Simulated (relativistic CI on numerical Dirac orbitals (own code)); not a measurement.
**Radial parameters of Sg VIII**

Method of calculation: Dirac-Coulomb-Breit CI, KLI orbitals optimised for each configuration, a model potential for QED, unscaled Slater integrals (own radial code, finite nucleus).

Slater integrals F^k, G^k are unscaled and averaged over j, outside the closed core [Xe] 4f14 5d10; ζ comes from projecting the Hamiltonian with its Breit term on Σ l·s of the shell.

- 5f¹³6s²6p⁶: ζ(5f) = 8335.5 cm⁻¹; <r>(5f) = 0.8364, <r^2>(5f) = 0.8172 (bohr units).
- 5f¹⁴6s²6p⁵: ζ(6p) = 154310 cm⁻¹; <r>(6p) = 1.281, <r^2>(6p) = 1.838 (bohr units).
- 5f¹³6s²6p⁵6d: ζ(5f) = 8296.6, F^2(5f,6p) = 76721, G^2(5f,6p) = 42235, G^4(5f,6p) = 32849, ζ(6p) = 159140, F^2(5f,6d) = 48917, F^4(5f,6d) = 25769, G^1(5f,6d) = 19223, G^3(5f,6d) = 17053, G^5(5f,6d) = 13709, F^2(6p,6d) = 67440, G^1(6p,6d) = 74615, G^3(6p,6d) = 47912, ζ(6d) = 8447.4 cm⁻¹; <r>(5f) = 0.8329, <r^2>(5f) = 0.8096, <r>(6p) = 1.268, <r^2>(6p) = 1.799, <r>(6d) = 1.65, <r^2>(6d) = 3.04 (bohr units).

In this model ζ of a weakly bound d, f or g electron outside closed shells comes out too small, for d by up to a factor of two or three and at times with the wrong sign; that of an outer p electron is too small as well.

Averages of the first 10 configurations, taken without configuration mixing, which lowers the lowest level and can move excited configurations by several eV; other configurations of the list can lie among them:

| Configuration | Parity | States | Average energy above the lowest level (eV) |
| --- | --- | --- | --- |
| 5f¹³6s²6p⁶ | odd | 14 | 1.6 |
| 5f¹⁴6s²6p⁵ | odd | 6 | 12.5 |
| 5f¹³6s²6p⁵6d | even | 840 | 51.4 |
| 5f¹²6s²6p⁶6d | even | 910 | 43.1 |
| 5f¹²6s²6p⁶7s | even | 182 | 52.1 |
| 5f¹³6s²6p⁵6f | odd | 1176 | 87.2 |
| 5f¹²6s²6p⁶5g | even | 1638 | 95.0 |
| 5f¹³6s²6p⁵7s | even | 168 | 59.7 |
| 5f¹⁴6s6p⁶ | even | 2 | 66.6 |
| 5f¹³6s6p⁶6d | odd | 280 | 106.6 |

The run behind this needed 2.6 s of wall time on one thread of AMD EPYC 7R43 (Zen 3). The host was shared with other jobs.
